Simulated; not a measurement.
MoO2(NHtBu)2 (C8H20MoN2O2). Charge 0, multiplicity 3. Geometry PBE-D4/def2-SVP, that of the neutral singlet.

```xyz
33

Mo    0.413    1.075   -1.307
O    -0.975    0.555   -2.168
O     1.358    2.252   -2.109
N     1.606   -0.441   -1.013
C     1.442   -1.909   -1.018
C     1.748   -2.442   -2.434
C     2.434   -2.504   -0.001
C     0.006   -2.277   -0.620
H     2.603   -0.185   -1.041
H     1.673   -3.548   -2.472
H     1.034   -2.017   -3.168
H     2.774   -2.157   -2.749
H     3.482   -2.249   -0.269
H     2.356   -3.610    0.027
H     2.232   -2.113    1.017
H    -0.731   -1.818   -1.309
H    -0.216   -1.934    0.411
H    -0.131   -3.376   -0.652
N    -0.133    1.897    0.376
C    -1.354    1.862    1.208
C    -2.090    0.529    1.003
C    -0.931    2.003    2.683
C    -2.270    3.036    0.801
H     0.483    2.668    0.669
H    -3.020    0.511    1.605
H    -2.362    0.381   -0.060
H    -1.457   -0.323    1.325
H    -0.259    1.173    2.978
H    -1.817    1.992    3.350
H    -0.395    2.961    2.853
H    -2.578    2.934   -0.259
H    -1.742    4.005    0.914
H    -3.184    3.068    1.430
```

In the def2 sets Mo takes a core potential; there is no spin–orbit coupling. At PBE0-D4/def2-SVP a singlet of charge 0 lies 3.35 eV below the triplet at the same geometry.

Q: Estimate the α-spin orbital energies around the gap (eV) with PBE-D4/def2-SVP, r2SCAN-D4/def2-SVP, PBE0-D4/def2-SVP.

A: 
```csv
orbital,PBE-D4/def2-SVP,r2SCAN-D4/def2-SVP,PBE0-D4/def2-SVP
HOMO−5,-7.73,-8.08,-9.30
HOMO−4,-6.99,-7.37,-8.67
HOMO−3,-6.42,-6.78,-8.01
HOMO−2,-6.29,-6.73,-7.87
HOMO−1,-5.69,-5.95,-7.08
HOMO,-1.61,-1.87,-3.12
LUMO,-1.44,-1.40,-0.55
LUMO+1,-0.39,-0.28,0.36
LUMO+2,-0.37,0.04,0.59
LUMO+3,0.27,0.53,1.17
LUMO+4,0.43,0.98,1.22
LUMO+5,0.88,1.38,1.70
β HOMO,-5.52,-5.76,-6.89
β LUMO,-5.40,-5.37,-4.82
```

Wall-clock times with 33 atoms in the input: PBE-D4/def2-SVP single point, 28 s; r2SCAN-D4/def2-SVP single point, 49 s; PBE0-D4/def2-SVP single point, 4.2 min. They ran on 4 threads of Intel Xeon Platinum 8488C. Launch command: `dft run in.yaml --threads 4 --pin off --events-out ev --progress --plain --max-ram 6963MiB`. The times give a sense of scale, and aren't a controlled comparison. The hosts were shared, and the program was a development build.
